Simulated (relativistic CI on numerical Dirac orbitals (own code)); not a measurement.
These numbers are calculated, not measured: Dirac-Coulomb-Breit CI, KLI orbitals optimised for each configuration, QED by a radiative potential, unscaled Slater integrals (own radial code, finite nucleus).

Configuration list (outside the closed core 1s2): 2s²2p⁵, 2s2p⁶, 2s²2p⁴3s, 2s²2p⁴3p, 2s²2p⁴3d, 2p⁶3s, 2p⁶3p, 2s2p⁵3s, 2p⁶3d, 2s2p⁵3p, 2s²2p⁴4s, 2s²2p⁴4p, 2s2p⁵3d, 2s²2p⁴4d, 2s²2p³3s², 2s²2p⁴4f, 2s²2p³3s3p, 2s²2p⁴5s, 2s²2p³3s3d, 2s²2p⁴5p, 2s²2p³3p², 2s²2p⁴5d, 2s²2p⁴5f, 2s²2p⁴5g, 2s²2p³3p3d, 2s2p⁴3s², 2s²2p³3d², 2s2p⁵4s, 2s2p⁵4p, 2s2p⁴3s3p, 2s2p⁵4d, 2s2p⁵4f, 2s2p⁴3s3d, 2s2p⁴3p², 2s2p⁴3p3d, 2s2p⁵5s. Levels of other configurations are missing.

At this charge energies of transitions that change n are usually good to better than 1 %, and those within a shell (Δn = 0) to a few per cent.

Outline of the computed level scheme of Sg XCVIII. Lowest level of each configuration: 2s²2p⁵ ²P°3/2 at 0.0 eV; 2s2p⁶ ²S1/2 at 8985.9 eV; 2s²2p⁴3s ⁴P5/2 at 16871.9 eV; 2s²2p⁴3p ²D°5/2 at 17118.3 eV; 2s²2p⁴3d ²F7/2 at 19675.2 eV; 2s²2p⁴4s ⁴P5/2 at 25270.2 eV; 2s²2p⁴4p ²D°5/2 at 25368.9 eV; 2s2p⁵3s ⁴P°5/2 at 25776.2 eV; 2s2p⁵3p ²D5/2 at 26026.9 eV.

Some strong electric-dipole decays among the lowest 45 levels: 2s²2p⁴3d ²P3/2 → 2s²2p⁵ ²P°3/2 (8.9e+15 s⁻¹); 2s²2p⁴3d ²D5/2 → 2s²2p⁵ ²P°3/2 (8.0e+15 s⁻¹); 2s²2p⁴3d ²D5/2 → 2s²2p⁵ ²P°3/2 (4.0e+15 s⁻¹); 2s²2p⁴3d ²P1/2 → 2s²2p⁵ ²P°3/2 (3.3e+15 s⁻¹); 2s2p⁵3p ²D5/2 → 2s²2p⁵ ²P°3/2 (2.7e+15 s⁻¹); 2s²2p⁴3d ⁴P1/2 → 2s²2p⁵ ²P°3/2 (2.0e+15 s⁻¹); 2s²2p⁴3s ²P3/2 → 2s²2p⁵ ²P°3/2 (1.6e+15 s⁻¹); 2s2p⁵3s ²P°1/2 → 2s2p⁶ ²S1/2 (1.1e+15 s⁻¹).

LS names give the leading component of a level, which can be under half, so a name can repeat, a term be missing and a line seem to break the LS rules.

Timing: the calculation behind this took 1.6 s (wall time) on one thread (processor not recorded).
